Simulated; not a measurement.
Results of a calculation; reference values are marked as such.
Correlation energies from several functionals, in hartree. Species: Ar [Ar]; Au [Xe] 4f14 5d10 6s1. Level of theory: non-relativistic Kohn-Sham, LDA (Slater exchange, Perdew-Wang correlation), spin-polarised, spherical densities, point nucleus (a radial shooting solver on a logarithmic mesh with Libxc functionals). Every spin shell is full or empty, so the densities are truly spherical. Functionals are evaluated on that one density, not self-consistently.

functional	Ar	Au
PW92	-1.4232	-8.2047
VWN5	-1.4296	-8.2383
Wigner	-0.92980	-4.2599
PBEsol	-0.81653	-5.4093
LYP	-0.75160	-4.2844
PW91	-0.76769	-5.1821
OP (B88)	-0.72556	-4.1986
TPSS	-0.70769	-4.8288
revTPSS	-0.72498	-4.8703
SCAN	-0.69222	-4.8760
r2SCAN	-0.69880	-4.8899

Timing: of two timed runs behind this, the shorter needed 0.12 s of wall time and the longer 0.28 s, on one thread (processor not recorded).
